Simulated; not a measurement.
Question: These are the eigenvalues of the occupied orbitals of an atom or ion with whole-number occupations (eV). Method: Dirac Kohn-Sham, LDA (Slater exchange, Perdew-Wang correlation), spin-unpolarised, spherical densities, finite nucleus; Fermi nuclear charge, rms radius of each element as measured or else 0.836 A^(1/3) + 0.57 fm; computed with a radial shooting solver on a logarithmic mesh with Libxc functionals.

1s1/2: -101053.0
2s1/2: -18494.49
2p1/2: -17819.24
2p3/2: -14913.50
3s1/2: -4582.230
3p1/2: -4272.194
3p3/2: -3613.005
3d3/2: -3105.245
3d5/2: -2967.742
4s1/2: -1128.809
4p1/2: -991.1290
4p3/2: -824.0999
4d3/2: -600.1332
4d5/2: -569.0415
4f5/2: -275.9155
4f7/2: -268.2888
5s1/2: -248.7820
5p1/2: -197.9591
5p3/2: -161.8453
5d3/2: -88.2136
5d5/2: -83.1795
6s1/2: -54.7666
6p1/2: -41.1762
6p3/2: -35.5896

Which element is it, and in what charge state? The configuration may be excited. Open shells, if any, are shared by 2j + 1.

Answer: Z = 87, francium, charge +3: Fr3+ in [Hg] 6p4. The list shows which subshells hold electrons but not how many an open one holds; the 1s level, -3713.6 hartree, gives Z - s = 86.2 by -(Z - s)^2/2, which with screening and relativity narrows Z to a few neighbours, and the depths of the outer levels then fix element, charge and occupations together.

Cost: the run behind this took 0.18 s of wall time on one thread (processor not recorded).
